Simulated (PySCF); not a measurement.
Assigning NMR signals

Geometry:
```tsv
atom	x (Å)	y (Å)	z (Å)
N1	0.467	2.029	-0.236
Si2	0.280	0.323	-0.120
O3	1.734	-0.384	-0.168
Si4	3.348	-0.336	0.016
C5	-0.682	-0.112	1.465
C6	-1.935	-0.889	1.066
O7	-2.706	-0.217	0.083
C8	-2.201	0.030	-1.142
O9	-2.849	0.697	-1.906
C10	-0.833	-0.490	-1.440
H11	1.226	2.397	-0.787
H12	-0.352	2.607	-0.341
H13	3.653	0.349	1.269
H14	3.893	0.389	-1.131
H15	3.719	-1.748	0.026
H16	-0.106	-0.720	2.158
H17	-0.983	0.790	1.996
H18	-1.665	-1.890	0.710
H19	-2.620	-0.999	1.910
H20	-0.814	-1.574	-1.341
H21	-0.584	-0.234	-2.468
```

Computational details: geometry: GFN2-xTB, shieldings: GIAO PBE0/pcSseg-1, in PySCF 2.14.0 with density-fitted response routines (in vacuum, one conformer, rapidly exchanging positions averaged, no relativistic terms).

Referencing at the same level of theory: 13C (σref 186.93) and 1H (σref 31.72) against TMS.

(1) Assign these signals to the numbered atoms. 13C{1H} NMR (computed): δ 174.9, 66.0, 30.7, 20.6.

(2) Assign these signals to the numbered atoms. 1H NMR (600 MHz, computed): δ 5.17 (s, 3H), 4.57 (m, 1H), 4.02 (m, 1H), 2.32 (m, 1H), 2.01 (m, 1H), 1.19 (m, 1H), 0.74 (m, 1H), 0.68 (br s, 2H).

Answers

(1) 
| δ (ppm) | atoms | environment | reason |
| --- | --- | --- | --- |
| 174.9 | C8 | ester carbonyl carbon | it is a carbonyl in resonance with an O or N lone pair, the region of acids, esters and amides |
| 66.0 | C6 | sp3 CH2 bonded to O | deshielded by the electronegative neighbour |
| 30.7 | C10 | sp3 CH2 bonded to Si, α to a carbonyl | the adjacent C=O deshields it moderately |
| 20.6 | C5 | sp3 CH2 bonded to Si | – |

(2) 
5.17 → H13/H14/H15, hydrogen on a silicon bonded to O
4.57 → H19, hydrogen on an sp3 CH2 bonded to O: its carbon carries O, hence the downfield position
4.02 → H18, hydrogen on an sp3 CH2 bonded to O
2.32 → H20, hydrogen on an sp3 CH2 bonded to Si, α to a carbonyl: α to C=O
2.01 → H21, hydrogen on an sp3 CH2 bonded to Si, α to a carbonyl
1.19 → H17, hydrogen on an sp3 CH2 bonded to Si
0.74 → H16, hydrogen on an sp3 CH2 bonded to Si: an electropositive neighbour shields it, as in TMS itself
0.68 → H11/H12, hydrogen on a nitrogen bonded to Si: exchangeable; this is the value without hydrogen bonding to other molecules

H16 and H11/H12 lie closer than the usual error of such a calculation, so a measured spectrum could show them in the other order.

OH and NH positions are those of a molecule without intermolecular hydrogen bonds; in solution they move with solvent, concentration and temperature, and exchange usually removes their couplings. Shifts are as computed. Against solution values, carbons near 30 ppm lie about +3 ppm off and those near 130 ppm about +5 ppm. Of 1309 compounds with measured shifts, 239 miss one by over three times the rms of a fit or turn the order of signals round; such compounds aren't used in these exercises. No couplings were computed; multiplicities are counted from neighbouring protons, with m where these are inequivalent, close in shift, in a saturated or five-membered ring or joined by F or P, and br s for small geminal =CH2 splittings.

The PBE0/pcSseg-1 NMR shielding run behind this (21 atoms in its input) needed 55 s of wall time on one thread of Arm Neoverse V2, with a peak memory of 1.1 GiB. The host was shared, so the time is rough.
